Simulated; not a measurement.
`[SiH3]S[SiH2]Cl` + `C#[C][AlH2]` → `[AlH2][SiH2]Cl` + `C#CS[SiH3]`  (redistribution)

Gas-phase electronic energies from the program, PBE0-D4/def2-TZVP geometries. CCSD(T)/CBS adds triple-zeta CCSD(T) − MP2 to the extrapolated MP2 energy (def2 sets, frozen cores). DFT in def2-TZVPP. One conformer a species, not always the lowest.

```
             level  ΔE (kcal/mol)
            r2SCAN           39.7
CCSD(T)/def2-TZVPP           41.1
```

Task: What does CCSD(T)/CBS give? (Estimate.)

Result: the program gave: +42.0 kcal/mol. The listed levels differ from it by -2.3, -0.9 kcal/mol.

Largest T1 diagnostic among the species: 0.013.

The D4 term adds +1.3 kcal/mol with B3LYP and +0.7 kcal/mol with PBE0; it sums over pairs of atoms, weighted by their polarisabilities, and B3LYP, whose exchange is more repulsive, gets the larger term. From PBE to PBE0 (25 % exact exchange), in def2-TZVPP and without D4, ΔE moves by +2.2 kcal/mol.

B3LYP here is the variant with VWN-RPA as its local correlation; programs differ in this.

CCSD(T)/CBS has its own doubt, a few kJ/mol and more with outer-core shells, so smaller differences from it don't rank the levels.

Wall times of runs on species here (6 to 9 atoms): PBE0-D4/def2-TZVPP single point (4 runs), 1.2 to 4.8 s each; PBE0-D4/def2-TZVP vibrational analysis (3 runs), 36 s to 2.4 min each. They ran on 2 threads of Arm Neoverse V1 (where recorded). Some hosts were shared, and the program was a development build.
